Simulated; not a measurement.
Values are calculated unless marked as measured or tabulated.
Species: Md I. Configuration: [Rn] 5f(up 6.5, down 6.5) 7s(up 1, down 1) (fractional occupations, a model configuration). Code: a radial shooting solver on a logarithmic mesh with Libxc functionals. Model: scalar-relativistic Kohn-Sham, LDA (Slater exchange, Perdew-Wang correlation), spin-polarised, spherical densities, point nucleus.

Normalised radial functions P(r) = r R(r), r in bohr:

r,6s,5f,7s
0.002908,0.1461,0.0000,0.0404
0.004005,0.1518,0.0000,0.0420
0.005515,0.1434,0.0000,0.0397
0.007595,0.1131,0.0001,0.0313
0.01054,0.0517,0.0003,0.0143
0.01452,-0.0385,0.0009,-0.0107
0.02,-0.1422,0.0028,-0.0394
0.02754,-0.2155,0.0081,-0.0597
0.03792,-0.1918,0.0223,-0.0530
0.05222,-0.0256,0.0566,-0.0070
0.07192,0.2151,0.1297,0.0596
0.09984,0.2996,0.2629,0.0827
0.1375,0.0220,0.4337,0.0054
0.1893,-0.3765,0.5494,-0.1045
0.2607,-0.2852,0.4432,-0.0767
0.3591,0.3455,0.0181,0.0988
0.4945,0.5741,-0.5754,0.1517
0.6865,-0.1747,-0.9893,-0.0703
0.9453,-0.9796,-0.9953,-0.2587
1.302,-1.0097,-0.7358,-0.1263
1.793,-0.5430,-0.4372,0.2274
2.469,-0.1652,-0.2185,0.5161
3.4,-0.0266,-0.0931,0.5726
4.72,-0.0018,-0.0320,0.4177
6.5,0.0000,-0.0085,0.2032
8.951,0.0000,-0.0015,0.0604
12.33,0.0000,-0.0001,0.0097

6s: eigenvalue -62.318 eV, 5 radial nodes at r = 0.0128, 0.0541, 0.140, 0.305, 0.648 bohr, <r> = 1.23 bohr, 90 % of the charge inside 1.75 bohr. 5f: eigenvalue -5.552 eV, 1 radial node at r = 0.363 bohr, <r> = 1.09 bohr, 90 % of the charge inside 1.77 bohr. 7s: eigenvalue -4.301 eV, 6 radial nodes at r = 0.0128, 0.0541, 0.139, 0.303, 0.632, 1.47 bohr, <r> = 3.75 bohr, 90 % of the charge inside 5.59 bohr.

The calculation behind this took 5.6 s of wall time on one thread (processor not recorded).
